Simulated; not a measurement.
Starting geometry of a relaxation: C2H9FSi2 (intended: SMILES CC(F)([SiH3])[SiH3]), bond Si4-H9 stretched by 0.9 A.

```xyz
14

C     -0.6633    -1.3052     0.7206
C     -0.2164    -0.2987    -0.3377
F     -0.6259    -0.7324    -1.5851
Si    -0.9732     1.3833    -0.0047
Si     1.6506    -0.1332    -0.3388
H     -0.2220    -2.3030     0.5104
H     -0.3463    -0.9803     1.7354
H     -1.7695    -1.4085     0.7075
H     -0.2783     2.9114    -1.6785
H     -0.5369     1.8675     1.3137
H     -2.4392     1.2725    -0.0239
H      2.0589     0.8279    -1.3742
H      2.2576    -1.4422    -0.6221
H      2.1039     0.3411     0.9774
```
Charge 0, spin multiplicity 1.

### Question
Describe the outcome of relaxing it with PBE0/def2-TZVP, restricted.

### Answer
After 10 energy evaluations the energy has fallen by 2.52 eV and the intended bonds are there. Against the start: Newly counted as bonds: Si4–H9 (2.37 → 1.48 Å). The end point (Cs): minimum.

Final geometry:
```xyz
14

C     -0.6727    -1.2431     0.6917
C     -0.1744    -0.2342    -0.3264
F     -0.5768    -0.6814    -1.6149
Si    -0.9827     1.4724    -0.0868
Si     1.7268    -0.1512    -0.3692
H     -0.2500    -2.2339     0.5018
H     -0.3845    -0.9391     1.7019
H     -1.7628    -1.3270     0.6604
H     -0.5400     2.4037    -1.1546
H     -0.5804     2.0151     1.2389
H     -2.4605     1.3178    -0.1299
H      2.1752     0.7773    -1.4371
H      2.2647    -1.5134    -0.6232
H      2.2182     0.3373     0.9475
```

Another start of this set ends 3.13 eV lower at this level (C[Si](C)(F)[SiH3]; Cs). Bonds are judged by distance (1.2 times the sum of covalent radii, 1.32 for bridging hydrogen, 1.5 where pieces are held stiffly; atoms across a flat four-ring of two O, N, S or halogen bridges, and doubly bridged s-block atoms, are not joined).
